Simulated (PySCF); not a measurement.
Si(F)2(Me)(NH2) (CH5F2NSi), SMILES C[Si](N)(F)F. Atoms are numbered in the order given.

```xyz
10

C      1.5070     0.6069    -0.8144
Si    -0.0228    -0.0085     0.0116
N     -1.2199     1.1908     0.1382
F      0.2745    -0.5452     1.5087
F     -0.5243    -1.3397    -0.7713
H      1.2889     0.9602    -1.8342
H      1.9528     1.4378    -0.2486
H      2.2503    -0.2004    -0.8936
H     -1.3815     1.8536    -0.6097
H     -2.0475     1.0541     0.7068
```

Coordinates come from a PBE0-D3(BJ)/def2-SVP optimisation. This is a generated structure with no PubChem entry under its InChIKey; it may be hypothetical. Other conformers were not sampled.

These are B3LYP/def2-TZVP (PySCF) values and carry that method's errors.

ESP charges are fitted to the potential on shells at 1.4 to 2.0 van der Waals radii. Atomic charges (e):

```json
[
 {"atom": "C1", "ESP fit": "-0.78", "Mulliken": "-0.48", "meta-Löwdin": "___"},
 {"atom": "Si2", "ESP fit": "1.23", "Mulliken": "0.91", "meta-Löwdin": "1.51"},
 {"atom": "N3", "ESP fit": "-1.15", "Mulliken": "-0.61", "meta-Löwdin": "___"},
 {"atom": "F4", "ESP fit": "-0.35", "Mulliken": "-0.34", "meta-Löwdin": "-0.51"},
 {"atom": "F5", "ESP fit": "-0.39", "Mulliken": "-0.34", "meta-Löwdin": "-0.52"},
 {"atom": "H6", "ESP fit": "0.20", "Mulliken": "0.12", "meta-Löwdin": "0.13"},
 {"atom": "H7", "ESP fit": "0.20", "Mulliken": "0.13", "meta-Löwdin": "0.14"},
 {"atom": "H8", "ESP fit": "0.19", "Mulliken": "0.14", "meta-Löwdin": "0.14"},
 {"atom": "H9", "ESP fit": "0.42", "Mulliken": "0.23", "meta-Löwdin": "___"},
 {"atom": "H10", "ESP fit": "0.43", "Mulliken": "0.24", "meta-Löwdin": "___"}
]
```

Problem. Complete the blanks. (Estimate from the structure and the level; the computed values follow.)

Solution. 
- C1, meta-Löwdin: -0.64
- N3, meta-Löwdin: -0.75
- H9, meta-Löwdin: 0.25
- H10, meta-Löwdin: 0.25

Problem. Give the Mayer and Wiberg (Löwdin basis) orders of the bonds. (An estimate is asked for; the answer gives what the named calculation found.)

Solution. 
```json
[
 {"bond": "C1–Si2", "Mayer": "1.01", "Wiberg": "1.19"},
 {"bond": "Si2–N3", "Mayer": "1.17", "Wiberg": "1.54"},
 {"bond": "Si2–F4", "Mayer": "1.07", "Wiberg": "1.66"},
 {"bond": "Si2–F5", "Mayer": "1.07", "Wiberg": "1.66"},
 {"bond": "C1–H6", "Mayer": "0.94", "Wiberg": "0.89"},
 {"bond": "C1–H7", "Mayer": "0.94", "Wiberg": "0.90"},
 {"bond": "C1–H8", "Mayer": "0.95", "Wiberg": "0.89"},
 {"bond": "N3–H9", "Mayer": "0.92", "Wiberg": "0.95"},
 {"bond": "N3–H10", "Mayer": "0.92", "Wiberg": "0.95"}
]
```
